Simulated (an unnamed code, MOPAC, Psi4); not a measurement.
Species: LiOH, net charge 0, singlet state. SMILES: [Li][OH]
Geometry: optimised at B3LYP-D3(BJ)/def2-TZVP (unnamed code).

Wanted: vertical ionisation energy to the doublet, in eV. Terms: each state is the SCF solution reached for its charge and spin; dispersion terms only where a functional's name holds one; non-relativistic; UHF or UKS for open shells; spin-orbit terms left out; six Cartesian d functions in 6-31G* and its kin unless marked 5d. First-principles rows: single points at B3LYP-D3(BJ) geometries (unnamed code). Semi-empirical rows: differences of heats of formation at the shared geometry for vertical values.

| species | coefficient | E at wB97X-D/6-31G* (Psi4), Eh | E at PBE/def2-TZVPD (unnamed code), Eh | heat of formation at MNDO (MOPAC), kcal/mol |
|---|---|---|---|---|
| charge 1, doublet | +1 | -83.01239 | -82.96286 | 146.51 |
| charge 0, singlet | -1 | -83.33996 | -83.30991 | -62.69 |

 1 Eh = 27.2114 eV and 1 eV = 23.0605 kcal/mol.

Question: Compute it at each level from the table.

Answer: 
- wB97X-D/6-31G*: the sum of coefficient times E is 0.32757 Eh, or 8.914 eV. Result: 8.91 eV.
- PBE/def2-TZVPD: the sum of coefficient times E is 0.34705 Eh, or 9.444 eV. Result: 9.44 eV.
- MNDO: the sum of coefficient times heat of formation is 209.20 kcal/mol, or 9.07 eV.
